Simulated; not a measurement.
The same path of FH3Si + H4OSi (11 atoms, charge 0, multiplicity 1) was run twice with different band settings. Lost on the way: Si1–H2, O6–H11. Made: Si1–O6, H2–H11.

Theory: RKS PBE0-D4/def2-SVP.

Relaxed end points:

```xyz
11
Properties=species:S:1:pos:R:3
Si 0.547 0.071 -0.160
H 0.143 -1.355 -0.062
H 2.007 0.208 0.104
F -0.210 0.917 1.029
H 0.199 0.673 -1.472
O -2.515 0.165 -0.147
Si -3.430 -1.116 0.403
H -2.617 -2.060 1.236
H -4.592 -0.657 1.229
H -3.930 -1.825 -0.806
H -2.067 0.701 0.522
```

```xyz
11
Properties=species:S:1:pos:R:3
Si -0.032 -0.287 -0.634
H -1.404 1.680 1.909
H 1.192 -0.643 0.124
F -0.421 1.249 -0.269
H 0.161 -0.347 -2.105
O -1.259 -1.264 -0.172
Si -2.887 -1.520 0.055
H -3.103 -2.985 0.208
H -3.347 -0.810 1.282
H -3.654 -1.023 -1.126
H -1.711 1.671 2.606
```

Common settings: spring 5.0 eV/Å²; optimiser quadratic models (default); start path through a guess of the saddle point; force threshold 0.05 eV/Å; iteration limit 60; end points relaxed.

| run | movable images | climbing image |
| --- | --- | --- |
| 1 | 5 | yes |
| 2 | 2 | no |

(1) What does each run give, and how far can it be trusted?

Answers

(1) Run 1: converged after 37 iterations, highest image 1.194 eV above the first end. Neighbouring images differ by up to 1.9 eV, so the band resolves the path poorly. A vibrational analysis at the climbing image gives one clearly imaginary mode, 1163i cm⁻¹: a first-order saddle point.
Run 2: converged after 19 iterations, highest image 0.126 eV above the first end. No image climbed, so the highest image needn't sit at the top of the path. A band with more images between the same ends climbed to 1.19 eV, so this one has probably stepped over the top. So few images can step over the top or miss a turn of the path.
The orbitals stay closed-shell, which can raise the energy where a bond breaks towards radicals; this wasn't checked here.

Wall times: PBE0-D4/def2-SVP relaxation (2 runs, 11 atoms), 59 to 65 s each; PBE0-D4/def2-SVP vibrational analysis, 78 s; PBE0-D4/def2-SVP path search (2 runs, 11 atoms), 68 s to 5.3 min each. They ran on 2 threads of Arm Neoverse V2. Launch command: `dft run input.yaml --threads 2 --pin off --max-ram 3072MiB --backend cpu --events-out ev --progress --plain --runs-dir out`. This isn't a like-for-like benchmark. The hosts were shared with other jobs. The program was a development build.
